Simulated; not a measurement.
Coupled-cluster diagnostics for Al(py)Cl3 (C₅H₅AlCl₃N).

Geometry of the singlet (PBE-D4/def2-SVP):

```xyz
15

Al    0.4603   -2.4910    0.2815
N     0.1380   -0.5218    0.0193
C    -0.7175   -0.0911   -0.9364
C    -1.0337    1.2617   -1.0814
C    -0.4434    2.1928   -0.2145
C     0.4510    1.7389    0.7660
C     0.7213    0.3713    0.8520
H    -1.1293   -0.8753   -1.5911
H    -1.7330    1.5740   -1.8693
H    -0.6750    3.2648   -0.3052
H     0.9429    2.4342    1.4603
H     1.4273   -0.0524    1.5831
Cl    0.1451   -3.2629   -1.6891
Cl   -1.0249   -3.0282    1.7133
Cl    2.4708   -2.5151    1.0116
```

Correlated methods freeze 26 core orbitals.

(1) Estimate the CCSD(T) correlation energy, the shares of MP2 and (T), T1 and the reference's ⟨S²⟩ for: charge 0, singlet, own geometry in def2-TZVPP; and the rough time on 2 threads of AMD EPYC 7R13 on a shared host and a share (18 GiB) of an NVIDIA H100 80GB HBM3.

## Answers

(1) 
| state | basis | correlation (eV) | MP2 share (%) | (T) share (%) | T1 | ⟨S²⟩ (pure) | wall time | remarks |
| --- | --- | --- | --- | --- | --- | --- | --- | --- |
| charge 0, singlet, own geometry | def2-TZVPP | -48.160 | 91.7 | 4.8 | 0.011 | 0.00 (0.00) | 45 s | restricted SCF unstable |
Customary marks for T1 are 0.02 (closed shells), 0.045 (open shells) and about 0.05 (3d metals). T1 stays under 0.02 throughout.
